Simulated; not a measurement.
Isolated molecules relaxed with PBE0-D4/def2-TZVP; ΔE leaves out vibrations. CCSD(T)/CBS is the MP2 limit (def2-TZVPP, def2-QZVPP) plus CCSD(T) − MP2 in def2-TZVPP, frozen cores. This one scheme is used for every species. Functionals use def2-TZVPP. Each species was taken in one conformer, which may not be the lowest.

`CS[Si]O[SiH3]` + ethane → `CC[Si]O[SiH3]` + CH₃SH  (formal exchange of groups at the Si–S bond)

Q: Is it downhill or uphill in electronic energy at CCSD(T)/CBS, and by how much? (Best estimate.)

A: The calculation gave: Uphill: ΔE = +123.2 kJ/mol.

Q: What do these levels give: BHLYP-D4, PBE, PBE0, MP2/def2-SVP, HF/def2-QZVPP, CCSD/CBS(def2)? (An estimate is asked.)

A: the program gave: BHLYP-D4 125.6, PBE 133.9, PBE0 130.2, MP2/def2-SVP 129.1, HF/def2-QZVPP 120.1, CCSD/CBS(def2) 119.9 kJ/mol.

Largest T1 diagnostic among the species: 0.014.

Leaving LDA and LC-ωPBE aside and taking each functional with its dispersion term where it has one, the values, not all of them listed here, spread over 13.3 kJ/mol, from ωB97X-V to r2SCAN-D4. LDA lies −4.0 kJ/mol from PBE without D4. From BLYP to BHLYP (50 % exact exchange), in def2-TZVPP and without D4, ΔE moves by −7.7 kJ/mol.

Wall-clock times of runs on species here (6 to 8 atoms): LC-wPBE/def2-TZVPP single point, 0.4 s on 4 threads; CCSD(T)/def2-QZVPP single point (2 runs), 14 s to 4.8 min each on 2 to 4 threads. The processor was Intel Xeon 6975P-C (where recorded). Some hosts were shared, so the times are rough. The program was a development build.
